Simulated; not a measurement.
Calculated with an electronic-structure code (gas phase, PBE0-D4/def2-TZVP geometries, no zero-point term in ΔE). CCSD(T)/CBS adds triple-zeta CCSD(T) − MP2 to the extrapolated MP2 energy (def2 sets, frozen cores). This one scheme is used for every species. Functionals use def2-TZVPP. B3LYP here is the variant with VWN-RPA as its local correlation; programs differ in this. Each species was taken in one conformer, which may not be the lowest.

Consider the ligand exchange at the Si–C bond: `F[C]1=C([SiH3])[CH2][AlH]1` + `OCO` → `OCO[SiH3]` + `F[C]1=C[CH2][AlH]1`.

```csv
level,ΔE (kJ/mol),difference from CCSD(T)/CBS
PBE-D4,-51.9,12.3
r2SCAN-D4,-63.2,1.0
PBE0-D4,-57.1,7.1
B3LYP-D4,-65.1,-0.9
ωB97X-V,-66.2,-2.0
ωB97M-V,-65.4,-1.2
B2PLYP,-69.0,-4.8
PBE,-55.3,8.9
r2SCAN,-64.1,0.1
PBE0,-60.3,3.9
B3LYP,-70.7,-6.5
HF/def2-TZVPP,-87.0,-22.8
MP2/def2-TZVPP,-63.1,1.1
SCS-MP2/def2-TZVPP,-68.4,-4.2
CCSD/def2-TZVPP,-68.0,-3.8
CCSD(T)/def2-TZVPP,-63.9,0.3
HF/def2-QZVPP,-88.7,-24.5
MP2/def2-QZVPP,-63.9,0.3
SCS-MP2/def2-QZVPP,-69.0,-4.8
HF/CBS(def2),-88.9,-24.7
MP2/CBS(def2),-63.4,0.8
CCSD/CBS(def2),-68.3,-4.1
CCSD(T)/CBS,-64.2,0
```

Largest T1 diagnostic among the species: 0.013.

The D4 term adds +5.6 kJ/mol with B3LYP and +3.1 kJ/mol with PBE0; it sums over pairs of atoms, weighted by their polarisabilities, and B3LYP, whose exchange is more repulsive, gets the larger term. In def2-TZVPP, CCSD(T) changes the Hartree–Fock value by +23.0 kJ/mol (the triples alone add +4.1 kJ/mol) and MP2 changes it by +23.8 kJ/mol. From PBE to PBE0 (25 % exact exchange), in def2-TZVPP and without D4, ΔE moves by −5.0 kJ/mol.

CCSD(T)/CBS has its own doubt, a few kJ/mol and more with outer-core shells, so smaller differences from it don't rank the levels.

Wall times of runs on species here (7 to 12 atoms): CCSD(T)/def2-QZVPP single point, 3.1 s on one NVIDIA H100 GPU, with 2 threads; r2SCAN-D4/def2-TZVPP single point (4 runs), 1.9 to 7 s each on 2 to 4 threads; wB97M-V/def2-TZVPP single point (4 runs), 3.4 to 17 s each on 2 to 4 threads; PBE0-D4/def2-TZVP vibrational analysis (2 runs), 2.4 to 3.2 min each on 2 threads. They ran on various AMD EPYC and Arm Neoverse processors. The hosts and some GPUs were shared with other jobs. The program was a development build.
